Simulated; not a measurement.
Basis sets compared for cis-Sn(NCMe)2Cl4 (C₄H₆Cl₄N₂Sn). Charge 0, multiplicity 1. Geometry PBE-D4/def2-SVP. The program on 2 threads of AMD EPYC 7R13 on a shared host and a share (18 GiB) of an NVIDIA H100 80GB HBM3; times are rough, and most runs start from earlier orbitals.

```
atom    x (Å)    y (Å)    z (Å)
 Sn1  -0.2773  -0.6670   1.0143
  N2  -1.1088   1.3681  -0.1286
  C3  -1.9686   2.1254   0.1013
  C4  -3.0527   3.0180   0.4569
  H5  -3.5063   2.6344   1.3947
  H6  -3.8239   3.0365  -0.3380
  H7  -2.6760   4.0452   0.6297
 Cl8   0.7947  -2.6496   1.8196
  N9   1.3683  -0.7776  -0.8078
 C10   2.2648  -1.4213  -1.1886
 C11   3.3688  -2.2605  -1.6081
 H12   3.4764  -3.0826  -0.8708
 H13   4.3112  -1.6793  -1.6406
 H14   3.1713  -2.6956  -2.6075
Cl15  -2.0130  -0.2407   2.6152
Cl16  -1.6372  -1.6791  -0.6703
Cl17   1.3082   0.9257   1.8285
```

In the def2 sets Sn takes a core potential; there is no spin–orbit coupling. Single mean-field runs in def2-TZVP are fitted with def2-universal-jkfit.

Binding counts from free atoms (Sn triplet, N quartet, C triplet, H doublet, Cl doublet) in the same basis, without a counterpoise term.

| level | functions | energy (Eh) | HOMO (eV) | LUMO (eV) | binding per atom (eV) | wall time |
| --- | --- | --- | --- | --- | --- | --- |
| PBE-D4/def2-SVP | 212 | -2318.9429 | -6.31 | -3.34 | 4.13 | 4.5 s |
| PBE0-D4/def2-SVP | 212 | -2319.1165 | -7.81 | -2.61 | 4.01 | 9 s |

Question: Estimate the rows for PBE-D4/def2-TZVP, PBE0-D4/def2-TZVP (with forces).

Answer: 
| level | functions | energy (Eh) | HOMO (eV) | LUMO (eV) | binding per atom (eV) | wall time |
| --- | --- | --- | --- | --- | --- | --- |
| PBE-D4/def2-TZVP | 420 | -2319.8897 | -6.64 | -3.59 | 4.10 | 6.5 s |
| PBE0-D4/def2-TZVP (with forces) | 420 | -2320.0508 | -8.06 | -2.79 | 3.98 | 12 s |
